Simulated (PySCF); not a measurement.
Co(Cp)(CO)2, C7H5CoO2, singlet (GFN2-xTB optimised geometry):

```
15

Co    -0.791    -0.221     0.000
C      0.067     1.686     0.000
C      0.081     1.203    -1.320
C      0.796    -0.023    -1.305
C      1.342    -0.221     0.000
C      0.866     0.815     0.812
H     -0.313     2.645     0.319
H     -0.300     1.707    -2.194
H      1.076    -0.589    -2.181
H      2.066    -0.972     0.271
H      1.163     1.018     1.829
O     -1.943    -2.645    -1.062
C     -1.479    -1.684    -0.645
O     -2.912     0.086     1.934
C     -2.066    -0.029     1.170
```

Computed with PBE0/def2-TZVP (PySCF 2.14.0).

Task: What are the frontier orbital energies and the dipole moment?

Result: HOMO-2 -7.49 eV, HOMO-1 -6.83 eV, HOMO -6.08 eV, LUMO -1.05 eV, LUMO+1 -0.60 eV; dipole moment 2.81 D.

On the same geometry PBE/def2-TZVP in PySCF 2.14.0 gives HOMO-2 -5.89 eV, HOMO-1 -5.12 eV, HOMO -5.03 eV, LUMO -2.56 eV, LUMO+1 -1.53 eV; dipole moment 3.22 D.

Meta-Löwdin charges at PBE0/def2-TZVP: Co1 0.54, C2 -0.21, C3 -0.22, C4 -0.21, C5 -0.21, C6 -0.21, H7 0.14, H8 0.14, H9 0.14, H10 0.14, H11 0.14, O12 -0.23, C13 0.14, O14 -0.23, C15 0.14.
